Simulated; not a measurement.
Results of a calculation; reference values are marked as such.
Ionisation ladder of rutherfordium, from Rf II to Rf V. Each ion is in the ground configuration listed by NIST, and IE = E(next ion) - E(this ion). Level of theory: scalar-relativistic Kohn-Sham, LDA (Slater exchange, Perdew-Wang correlation), spin-unpolarised, spherical densities, finite nucleus; Fermi nuclear charge, rms radius 5.95 fm (estimated from 0.836 A^(1/3) + 0.57 fm) (a radial shooting solver on a logarithmic mesh with Libxc functionals).

Rf II: configuration [Rn] 5f14 6d1 7s2; E (hartree) -38442.4544; IE, Delta-SCF (eV) 14.045; IE, NIST (eV) 14.35; kind theory; error (eV) -0.305
Rf III: configuration [Rn] 5f14 7s2; E (hartree) -38441.9382; IE, Delta-SCF (eV) 24.495; IE, NIST (eV) 23.84; kind theory; error (eV) +0.655
Rf IV: configuration [Rn] 5f14 7s1; E (hartree) -38441.0381; IE, Delta-SCF (eV) 32.314; IE, NIST (eV) 31.87; kind theory; error (eV) +0.444
Rf V: configuration [Rn] 5f14; E (hartree) -38439.8505; IE, Delta-SCF (eV) 66.076; IE, NIST (eV) 64; kind theory; error (eV) +2.076

Reference values: NIST Atomic Spectra Database (exp. = measured, semi-emp. = semi-empirical, theory = theoretical value adopted there). The ionisation energy per charge of the ion left behind rises most, in proportion, at Rf V ([Rn] 5f14), from 8.078 to 13.215 eV. Spin polarisation and multiplet splitting are left out, so open shells lie too high by an amount that depends on their filling. Spin-orbit splitting is averaged out at the scalar-relativistic level.

Beside tabulated values, note that spin-unpolarised runs miss the spin-polarisation part of the exchange energy of open shells, and scalar-relativistic runs lack spin-orbit coupling.

Time and hardware: 5 timed runs behind this took 0.22 to 5.4 s of wall time each (median 0.24 s), on one thread (processor not recorded).
